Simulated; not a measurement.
All-electron atom: C5+ in 1s0.5 2s0.5 (fractional occupations, a model configuration).

Method: Dirac Kohn-Sham, PBE, spin-unpolarised, spherical densities, finite nucleus; Fermi nuclear charge, rms radius 2.4702 fm; computed with a radial shooting solver on a logarithmic mesh with Libxc functionals.

Energy parts (hartree):
part                     energy
total                 -11.22042
kinetic                11.22016
electron-nucleus      -22.47278
Hartree                 0.88661
exchange-correlation   -0.85441

Orbitals (lengths in bohr, moments of r in powers of bohr; <r^-3> diverges for s and p1/2):
orbital  occ.  eigenvalue (hartree)    <r^4>  <1/r>    <r^2>  <r^-3>  small-component weight
1s1/2     0.5             -17.17890  0.01724  6.049  0.08263       -                4.86e-04
2s1/2     0.5              -3.93049    2.521  1.442    1.239       -                1.11e-04
2p1/2       0              -3.82464    1.605  1.432   0.9243       -                1.09e-04
2p3/2       0              -3.82275    1.608  1.431   0.9254   7.987                1.09e-04

The highest occupied level is 2s1/2 at -106.95 eV. Summed over all electrons, <r^2> = 0.6609 bohr^2, which gives a Langevin (diamagnetic) susceptibility term of -0.523 x 10^-6 cm^3/mol. The electron density at the nucleus is 39.87 e/bohr^3.

Cost: the run behind this took 0.04 s (wall time) on one thread (processor not recorded).
